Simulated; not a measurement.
The gradient vanishes at this geometry of [Al(Me)(OH)]+ (point group Cs).

```xyz
7

Al     0.6364    -1.2567    -0.5686
C     -0.1485     0.9401    -0.5087
H     -0.5884     1.3289     0.4011
H     -0.8347     0.6878    -1.3201
H      0.8640     1.2731    -0.7480
O      0.2426    -1.6954     0.9907
H     -0.1713    -1.2780     1.7536
```
Charge +1, spin multiplicity 3.

A frequency calculation with B3LYP (VWN5)/def2-TZVP, unrestricted as run follows. What does it show?

Minimum. Vibrational wavenumbers (cm⁻¹): 59, 142, 204, 221, 327, 421, 508, 870, 971, 1340, 1416, 3008, 3148, 3231, 3843. At this level the state lies 72.4 kcal/mol above the end found at multiplicity 1. At this point <S²> = 2.01.
